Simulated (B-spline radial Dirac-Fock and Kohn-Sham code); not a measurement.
Cf⁴³⁺: scattering cross sections and density moments

System: californium as Cf⁴³⁺ in the configuration [Kr] 4d10 4f9.

Level of theory: relativistic Hartree-Fock (Dirac-Fock) wave functions, averaged over the configuration; a radial finite-basis atomic code.

```
Sum of ⟨r⟩                          : 10.79 bohr
Sum of ⟨r²⟩                         : 3.104 bohr²
Sum of ⟨1/r⟩                        : 820.32 per bohr
Langevin diamagnetic susceptibility : -2.46 × 10⁻⁶ cm³/mol
Lamb shielding (α²/3)Σ⟨1/r⟩         : 14560 ppm
```

Coherent scattering is the Thomson cross section weighted by f₀², without anomalous dispersion; incoherent scattering is Klein-Nishina weighted by S. The Lamb formula is the non-relativistic shielding expression. Electron correlation is left out. A dash stands where the photon energy is too low for the impulse approximation behind that column.

| hν (keV) | coherent (b) | incoherent (b) | incoherent per electron (b) |
| --- | --- | --- | --- |
| 1 | 2007 | – | – |
| 5 | 1884 | – | – |
| 10 | 1574 | – | – |
| 20 | 942.6 | 7.440 | 0.135 |
| 30 | 590.9 | 11.06 | 0.201 |
| 200 | 32.24 | 19.08 | 0.347 |
| 500 | 6.148 | 15.06 | 0.274 |
| 1000 | 1.648 | 11.35 | 0.206 |

Incoherent scattering overtakes coherent scattering between 200 and 500 keV.

Values without a named source are computed, but for edge energies of neutral atoms, which are taken from tables.
